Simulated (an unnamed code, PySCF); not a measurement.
C$_{2}$H$_{8}$BeGe, singlet, geometry from GFN2-xTB (such geometries of metal compounds can be far from the true shape). Base run: CASSCF(6,5)/6-31G (PySCF).

Here is a job for PySCF.
```python
from pyscf import gto, scf, mcscf
import numpy

mol = gto.M(
    atom='''
Be    0.455341   -0.645835   -0.106269
C     1.381933   -1.846558   -0.933987
C     1.411338   -1.579404   -2.455216
H     1.018098   -2.873737   -0.813051
H     2.429333   -1.920296   -0.618428
H     1.858802   -0.612837   -2.678181
H     0.408500   -1.588065   -2.877637
H     1.995627   -2.343062   -2.970085
Ge   -0.716555    0.883074    0.848504
H    -0.928957    0.807174    2.336416
H    -0.279209    2.321971    0.779774
H    -2.153430    1.089585    0.449361
''',
    basis='6-31g',
    charge=0,
    spin=0,
    verbose=3,
)

mf = scf.RHF(mol)
mf.kernel()
mc = mcscf.CASSCF(mf, 5, 6)
mc.fix_spin_(ss=0.0)
mc.kernel()
occ = numpy.linalg.eigvalsh(mc.fcisolver.make_rdm1(mc.ci, mc.ncas, mc.nelecas))[::-1]
ss = mc.fcisolver.spin_square(mc.ci, mc.ncas, mc.nelecas)[0]
print('natural occupations', occ.round(4), ' <S^2>', round(ss, 4))
```

Programs used: unnamed code, PySCF; a row that names a program was run with it.

Variants of this job, named by their change:

| change | ΔE vs base (kcal/mol) | natural occupations | <S^2> of the state | outcome |
|---|---|---|---|---|
| base | 0.000 | 2.00 1.98 1.97 0.03 0.02 | 0.00 | converged |
| code = unnamed; correction = SC-NEVPT2, all electrons | -283.4 | - | - | converged |
| start = MP2 natural orbitals | -0.266 | 2.00 1.98 1.98 0.02 0.02 | 0.00 | converged |
| orbitals = fixed (CASCI); correction = SC-NEVPT2 | -262.3 | 2.00 2.00 1.99 0.00 0.00 | 0.00 | converged |
| active space = 8 electrons, 8 orbitals | - | - | - | not converged |
| active space = 4 electrons, 5 orbitals | 5.82 | 1.98 1.98 0.02 0.01 0.01 | 0.00 | converged |
| solver = newton | 0.015 | 2.00 1.98 1.97 0.03 0.02 | 0.00 | converged |
| active space = 8 electrons, 6 orbitals | -0.060 | 2.00 2.00 1.98 1.97 0.03 0.02 | 0.00 | converged |
| correction = SC-NEVPT2 | -266.2 | 2.00 1.98 1.97 0.03 0.02 | 0.00 | converged |
| state_average = 2 states | 13.71 | - | - | converged |
| fix_spin_ = off | 0.000 | 2.00 1.98 1.97 0.03 0.02 | 0.00 | converged |

Active orbitals are taken around the Fermi level unless the row says otherwise; CASSCF can end in different local minima, and two programs can end on different orbitals. State-averaged rows give the lowest state.

The unnamed code warned in this series: other orbitals give a lower active-space energy.
